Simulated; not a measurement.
Total energies of C₂₀H₂₈B from the program at PBE-D4/def2-TZVP, gas phase (1 Eh = 27.2114 eV = 2625.5 kJ/mol). The reference geometry is relaxed at PBE-D4/def2-SVP.

```
atom    x (Å)    y (Å)    z (Å)
  B1  -2.2780   0.6542   2.4918
  C2  -3.1717  -0.2591  -1.2926
  C3  -0.2079  -0.9033   2.9852
  C4   0.2374   1.4655   2.3006
  C5  -0.3757   0.5090  -0.0029
  C6   1.7584   1.9791   0.3820
  C7   1.4724  -0.4388   1.1130
  C8   1.1450   1.4112  -1.9313
  C9  -0.7182  -0.9876   0.4591
 C10  -1.4593  -2.0762  -1.7785
 C11   0.8266  -1.0362  -1.3111
 C12  -1.0026   0.2893  -2.5059
 C13   3.0050   0.1393  -0.8080
 C14  -0.7888   0.5159   2.9315
 C15  -2.1086  -0.7469  -2.2213
 C16   0.2941  -1.3010   1.5879
 C17   0.7841   0.9410   0.9545
 C18   0.1406   0.3440  -1.4711
 C19   2.3237   1.5138  -0.9616
 C20   1.9916  -0.8934  -0.2848
 C21  -0.3370  -1.8717  -0.7528
 H22  -3.0730  -0.2414   2.7286
 H23  -2.7084   1.7135   2.0652
 H24  -3.4474   0.8066  -1.2665
 H25  -3.8478  -0.9737  -0.7974
 H26  -0.9755  -1.6282   3.3282
 H27   0.6408  -0.9637   3.7027
 H28  -0.2093   2.4696   2.1362
 H29   1.1063   1.6100   2.9822
 H30  -1.2423   1.1978   0.0558
 H31   1.2438   2.9577   0.2593
 H32   2.5739   2.1421   1.1206
 H33   2.3170  -0.4103   1.8370
 H34   0.6377   2.3975  -2.0195
 H35   1.4964   1.1460  -2.9528
 H36  -1.7738  -1.1246   0.7729
 H37  -2.2345  -2.7544  -1.3615
 H38  -1.0351  -2.5942  -2.6662
 H39   1.2215  -1.4263  -2.2755
 H40  -1.4507   1.3024  -2.6037
 H41  -0.5414   0.0611  -3.4920
 H42   3.8649   0.2176  -0.1079
 H43   3.4173  -0.1910  -1.7861
 H44  -1.0007   0.8660   3.9876
 H45  -2.6151  -0.9483  -3.2031
 H46   0.5538  -2.3802   1.5927
 H47   3.0600   2.2549  -1.3392
 H48   2.4832  -1.8845  -0.1717
 H49   0.0071  -2.8701  -0.4098
```

```tsv
state	geometry	energy (Eh)
charge 0 doublet	reference	-803.02270
charge 1 singlet	reference	-802.76046
charge 1 singlet	relaxed at PBE-D4/def2-SVP	-802.77224
charge -1 singlet	reference	-803.03397
free B atom (doublet)	–	-24.61008
free C atom (triplet)	–	-37.79597
free H atom (doublet)	–	-0.49962
```

Single mean-field runs in def2-TZVP are fitted with def2-universal-jkfit.

**Question.** Work out the vertical ionisation energy to the singlet.

**Answer.** E(charge 1 singlet) − E(charge 0 doublet) = -802.76046 − (-803.02270) = 0.26224 Eh = 7.14 eV. For comparison, −ε of the highest occupied level of the spin that leaves is 4.37 eV at this level, 2.77 eV less.

**Question.** Work out the vertical electron affinity, to the singlet.

**Answer.** E(charge 0 doublet) − E(charge -1 singlet) = -803.02270 − (-803.03397) = 0.01127 Eh = 0.31 eV. The basis lacks diffuse functions, which makes affinities too small.

**Question.** Give the fundamental gap IE − EA, the Mulliken electronegativity (IE + EA)/2 and the hardness (IE − EA)/2.

**Answer.** From the values in Eh: IE − EA = 0.26224 − 0.01127 = 0.25097 Eh = 6.83 eV; (IE + EA)/2 = 3.72 eV; (IE − EA)/2 = 3.41 eV.

**Question.** How much does the charge 1 singlet relax, and what is the adiabatic ionisation energy?

**Answer.** Relaxation: -802.76046 − (-802.77224) = 0.01178 Eh = 0.32 eV. Adiabatic ionisation energy: 0.25046 Eh = 6.82 eV, without zero-point energy. 

**Question.** What is the binding energy per atom against free atoms?

**Answer.** Atoms: 1 × (-24.61008) + 20 × (-37.79597) + 28 × (-0.49962) = -794.51884 Eh. Binding: -794.51884 − (-803.02270) = 8.50386 Eh = 231.40 eV, or 4.72 eV for each of 49 atoms (no zero-point energy, no counterpoise term).

At PBE-D4/def2-TZVP the highest occupied level of the charge -1 singlet lies above zero (up to 1.72 eV). Energy differences disagree on whether the electron is bound (positive means bound): 0.31 eV (vertical, against the charge 0 doublet, at PBE-D4/def2-TZVP), but -0.11 eV at PBE0-D4/def2-TZVP.

Run times: 4 timed runs behind this (PBE-D4/def2-TZVP single point; inputs of 49 atoms) took 12 to 17 s of wall time each, on one NVIDIA H100 GPU, with 2 threads of AMD EPYC 7R13. Launch command: `dft run in.yaml --threads 2 --pin off --events-out ev --progress --plain --max-ram 32768MiB --backend cuda --devices 0, --max-vram 18GiB`. The hosts and some GPUs were shared, so the times are rough. The program was a development build.
